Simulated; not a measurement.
C$_{5}$H$_{9}$BO$_{4}$, SMILES `CC1=CC(C)=[O+][B-](O)(O)O1`. The species carries charge 0 and has multiplicity 1. Geometry: relaxed with PBE0-D4/def2-TZVP. It is one conformer, not always the lowest.

```xyz
19

C     2.175   -0.635   -1.554
C     0.990   -0.382   -0.692
C     0.439    0.884   -0.539
C    -0.766    0.999    0.143
C    -1.525    2.276    0.206
O    -1.307    0.004    0.730
B    -0.522   -1.293    1.039
O    -1.385   -2.397    1.052
O     0.198   -1.097    2.228
O     0.490   -1.410   -0.125
H     2.488    0.259   -2.092
H     1.946   -1.433   -2.263
H     2.997   -0.988   -0.926
H     0.876    1.738   -1.032
H    -1.575    2.604    1.247
H    -1.066    3.056   -0.398
H    -2.552    2.105   -0.126
H    -1.868   -2.514    0.235
H    -0.032   -1.773    2.867
```

(1) What is the dipole moment at B3LYP/def2-TZVPP? (An estimate is asked.)

(2) And with PBE, r2SCAN, ωB97M-V? (Best estimate.)

(3) Give the Mulliken charges with B3LYP, r2SCAN, ωB97M-V in def2-TZVPP. (Estimate.)

Answers

(1) The program gave: 4.73 D, with components (0.70, 3.04, -3.55) D in this frame, pointing from negative to positive charge.

(2) The calculation gave: PBE 4.36 D, r2SCAN 4.56 D, ωB97M-V 4.78 D.

(3) The calculation gave: 
| atom | B3LYP | r2SCAN | ωB97M-V |
| --- | --- | --- | --- |
| C1 | -0.23 | -0.13 | -0.27 |
| C2 | 0.32 | 0.38 | 0.32 |
| C3 | -0.27 | -0.31 | -0.25 |
| C4 | 0.32 | 0.38 | 0.32 |
| C5 | -0.23 | -0.13 | -0.27 |
| O6 | -0.30 | -0.30 | -0.28 |
| B7 | 0.35 | 0.32 | 0.28 |
| O8 | -0.37 | -0.39 | -0.36 |
| O9 | -0.38 | -0.40 | -0.37 |
| O10 | -0.30 | -0.30 | -0.28 |
| H11 | 0.09 | 0.05 | 0.10 |
| H12 | 0.11 | 0.07 | 0.12 |
| H13 | 0.12 | 0.08 | 0.13 |
| H14 | 0.11 | 0.07 | 0.10 |
| H15 | 0.12 | 0.08 | 0.13 |
| H16 | 0.09 | 0.05 | 0.10 |
| H17 | 0.11 | 0.07 | 0.12 |
| H18 | 0.17 | 0.19 | 0.16 |
| H19 | 0.19 | 0.21 | 0.18 |

B3LYP here is the variant with VWN-RPA as its local correlation; programs differ in this.

Wall-clock times of runs on this molecule (19 atoms): PBE0-D4/def2-TZVPP single point, 11 s; B97M-V/def2-TZVPP single point, 13 s; wB97M-V/def2-TZVPP single point, 15 s; PBE0-D4/def2-TZVP relaxation, 55 s. They ran on one NVIDIA H100 GPU, with 5 threads of AMD EPYC 7R13. The hosts and some GPUs were shared, and the program was a development build.
